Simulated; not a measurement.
Values are calculated unless marked as measured or tabulated.
Be I, 4 electrons, occupied as [He] 2s2 (the NIST ground configuration). Code: a radial shooting solver on a logarithmic mesh with Libxc functionals. Model: scalar-relativistic Kohn-Sham, revPBE, spin-polarised, spherical densities, finite nucleus; Fermi nuclear charge, rms radius 2.519 fm.

Unscreened Slater integrals over Kohn-Sham orbitals (cm^-1). They are taken over the spin-up orbitals. Empty in this configuration: 2p.

F0(2s,2s): 76666
F0(2s,1s): 107960
G0(2s,1s): 6574.9
F0(2s,2p): 68621
G1(2s,2p): 42258
F0(1s,1s): 494920
F0(1s,2p): 90398
G1(1s,2p): 5300.4
F0(2p,2p): 62308
F2(2p,2p): 28098

Timing: the run behind this took 0.07 s on one thread of Arm Neoverse V2. The host was shared with other jobs, which can slow a run.
